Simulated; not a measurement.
Consider the formal exchange of groups at a B–C bond: `C[SiH2]CB(F)F` + `OC(F)F` → `OC(F)B(F)F` + `C[SiH2]CF`.

Gas-phase electronic energies from the program, PBE0-D4/def2-TZVP geometries. CCSD(T)/CBS is the MP2 limit (def2-TZVPP, def2-QZVPP) plus CCSD(T) − MP2 in def2-TZVPP, frozen cores. Functionals use def2-TZVPP. B3LYP here is the variant with VWN-RPA as its local correlation; programs differ in this. One conformer a species, not always the lowest.

```tsv
level	ΔE (kJ/mol)
PBE0-D4	144.7
B3LYP-D4	132.5
ωB97X-V	138.9
PBE0	142.9
```

Question: What does CCSD(T)/CBS give? (Estimate.)

Answer: The calculation gave: +140.5 kJ/mol. The listed levels differ from it by 4.2, -8.0, -1.6, 2.4 kJ/mol.

Largest T1 diagnostic among the species: 0.013.

In def2-TZVPP, CCSD(T) changes the Hartree–Fock value by +3.3 kJ/mol (the triples alone add +1.3 kJ/mol) and MP2 changes it by +11.0 kJ/mol. From PBE to PBE0 (25 % exact exchange), in def2-TZVPP and without D4, ΔE moves by +8.0 kJ/mol.

CCSD(T)/CBS has its own doubt, a few kJ/mol and more with outer-core shells, so smaller differences from it don't rank the levels.

Wall-clock times of runs on species here: PBE0-D4/def2-TZVP vibrational analysis (3 runs), 39 s to 3.1 min each. They ran on 2 to 4 threads of Arm Neoverse V1 (where recorded). Some shared hosts; development build.
